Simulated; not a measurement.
Reactions of C2H7BF2Si, SMILES `C[SiH2]CB(F)F`.

Gas-phase electronic energies from the program, PBE0-D4/def2-TZVP geometries. CCSD(T)/CBS adds triple-zeta CCSD(T) − MP2 to the extrapolated MP2 energy (def2 sets, frozen cores). This one scheme is used for every species. Functionals use def2-TZVPP. Elements past krypton have def2 core potentials. For Ga, Sn outer-core shells are correlated without core-valence functions, which leaves a few kJ/mol of doubt a bond. Scalar relativity is left out up to krypton. Each species was taken in one conformer, which may not be the lowest.

| reaction | r2SCAN-D4 (kJ/mol) | PBE-D4 (kJ/mol) | ωB97M-V (kJ/mol) | CCSD(T)/CBS(def2) (kJ/mol) |
| --- | --- | --- | --- | --- |
| `C[SiH2]CB(F)F` + `[AlH2][SH]` → `C[SiH2]C[S][AlH2]` + `FBF` | 119 | 110 | 115 | 112 |
| `C[SiH2]CB(F)F` → `CB(F)F` + `C[SiH]` | 260 | 242 | 239 | 242 |
| `C[SiH2]CB(F)F` + ethylene → `C=CCB(F)F` + `C[SiH3]` | 47 | 44 | 47 | 47 |
| `C[SiH2]CB(F)F` + `CCC=O` → `O=CCB(F)F` + `CC[SiH2]C` | 26 | 24 | 27 | 27 |
| `C[SiH2]CB(F)F` + `BO` → `BOC[SiH2]C` + `FBF` | 130 | 124 | 128 | 127 |
| `C[SiH2]CB(F)F` + `O=[CH][SnH3]` → `FB(F)C[SiH3]` + `[CH3][SnH2][CH]=O` | 20 | 19 | 19 | 10 |
| `C[SiH2]CB(F)F` + `BOC[SiH3]` → `BOC[SiH2]C` + `FB(F)C[SiH3]` | 0 | 0 | 0 | 0 |
| `C[SiH2]CB(F)F` + `N[SiH](O)O` → `CO[SiH](N)O` + `FB(F)C[SiH3]` | 102 | 100 | 101 | 103 |
| `C[SiH2]CB(F)F` + trifluoromethane → `FB(F)C(F)(F)F` + `C[SiH2]C` | 54 | 51 | 54 | 57 |
| `C[SiH2]CB(F)F` + `[SH][GaH2]` → `C[SiH2][S][GaH2]` + `CB(F)F` | -58 | -58 | -55 | -60 |

Largest T1 diagnostic: 0.016, for `O=[CH][SnH3]`.

Wall-clock times of runs on species here (4 to 14 atoms): PBE-D4/def2-TZVPP single point (25 runs), 0.65 to 5.5 s each on 2 to 4 threads, plus one NVIDIA H100 GPU for one of the runs; PBE0-D4/def2-TZVP vibrational analysis (20 runs), 11 s to 3.7 min each on 2 to 4 threads, plus one NVIDIA H100 GPU for one of the runs. They ran on various AMD EPYC, Arm Neoverse and Intel Xeon processors (where recorded). Some hosts and some GPUs were shared, and the program was a development build.
